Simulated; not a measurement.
Values are calculated unless marked as measured or tabulated.
Q: These are the eigenvalues of the occupied orbitals of an atom or ion with whole-number occupations (hartree). Level of theory: scalar-relativistic Kohn-Sham, PBE, spin-unpolarised, spherical densities, point nucleus (a radial shooting solver on a logarithmic mesh with Libxc functionals).

orbital  eigenvalue
1s        -4943.355
2s        -1237.898
2p        -1092.845

Which element is it, and in what charge state? The configuration may be excited.

A: Z = 94, plutonium, charge +89: Pu89+ in [He] 2s2 2p1. The list shows which subshells hold electrons but not how many an open one holds; the 1s level, -4943.4 hartree, gives Z - s = 99.4 by -(Z - s)^2/2, which with screening and relativity narrows Z to a few neighbours, and the depths of the outer levels then fix element, charge and occupations together.

The run behind this took 0.06 s of wall time on one thread (processor not recorded).
